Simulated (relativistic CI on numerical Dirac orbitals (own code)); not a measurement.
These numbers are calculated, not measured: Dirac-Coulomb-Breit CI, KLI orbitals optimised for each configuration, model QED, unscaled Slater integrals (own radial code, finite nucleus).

The strongest absorption lines from the ground level of an ion, among the configurations computed and to levels below about 2080 eV (vacuum wavelength in Å, gf): 7.3456 (0.65), 10.174 (4.1), 10.239 (1), 10.529 (1.1), 23.136 (4), 24.470 (1.1), 24.886 (2), 25.845 (0.51).

Problem. Which ion is it?
A. Rg⁷⁴⁺
B. Rg⁷⁶⁺
C. Ts⁸⁰⁺
D. Es⁶²⁺

Solution. A. Rg⁷⁴⁺ has 37 electrons and the ground level 4s²4p⁶4d ²D3/2; the strongest line goes to 4s²4p⁵4d² ²D°3/2. The pattern of lines fixes the number of electrons, and along that sequence the line energies rise steadily with the charge (about as its square where n changes within one kind of shell, about linearly where n is kept but much faster in heavy ions where fine structure, which grows about as Z⁴, sets the gap, and irregularly where shells cross), which fixes Z. Configurations outside the model, such as inner-shell arrays, can give stronger lines. At this charge energies of transitions that change n are usually good to better than 1 %, and those within a shell (Δn = 0) to a few per cent.

LS names give the leading component of a level, which can be under half, so a name can repeat, a term be missing and a line seem to break the LS rules.

Time and hardware: the run behind this took 1.1 s of wall time on one thread of Intel Xeon 6975P-C (Granite Rapids). The host was shared, so the time is rough.
